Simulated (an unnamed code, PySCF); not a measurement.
C3H2F4. Atoms are numbered in the order given.

```xyz
9

F      0.1612    -2.8433     0.0000
C     -0.2844    -1.5938     0.0000
C      0.5423    -0.5540     0.0000
C      0.0330     0.8517     0.0000
F      0.4634     1.5245    -1.0784
F      0.4634     1.5245     1.0784
F     -1.3096     0.9039     0.0000
H     -1.3765    -1.5230     0.0000
H      1.6267    -0.6874     0.0000
```

Coordinates come from a ωB97X-D3(BJ)/def2-SVP optimisation.

Vertical ionisation energy (IE) and electron affinity (EA) in eV. Rows of orbital energies are one-electron estimates. Where ΔSCF, EOM or ADC give a negative EA the extra electron is unbound and the value depends on the basis.

```
level                                                                        IE     EA
------------------------------------------------------------------------  -----  -----
−ε(HOMO), −ε(LUMO), ωB97X/def2-TZVP (PySCF)                               10.95  -1.57
−ε(HOMO), −ε(LUMO), PBE/def2-TZVP (PySCF)                                  7.20   1.72
ΔSCF, CAM-B3LYP/def2-SVPD (unnamed code), final states of multiplicity 2 and 2  11.25  -1.22
ΔSCF, PBE/def2-SVPD (unnamed code), final states of multiplicity 2 and 2            …      …
```

Q: Complete the blanks. (An estimate is asked for; the answer gives what the named calculation found.)

A: 
- ΔSCF, PBE/def2-SVPD (unnamed code), final states of multiplicity 2 and 2, IE: 10.92
- ΔSCF, PBE/def2-SVPD (unnamed code), final states of multiplicity 2 and 2, EA: -1.31

Q: What vertical singlet–triplet gap does ΔSCF give with CAM-B3LYP/def2-SVPD (unnamed code) and with PBE/def2-SVPD (unnamed code)? (Estimate from the structure and the level; the computed values follow.)

A: 4.39 and 4.46 eV (triplet above singlet where positive).
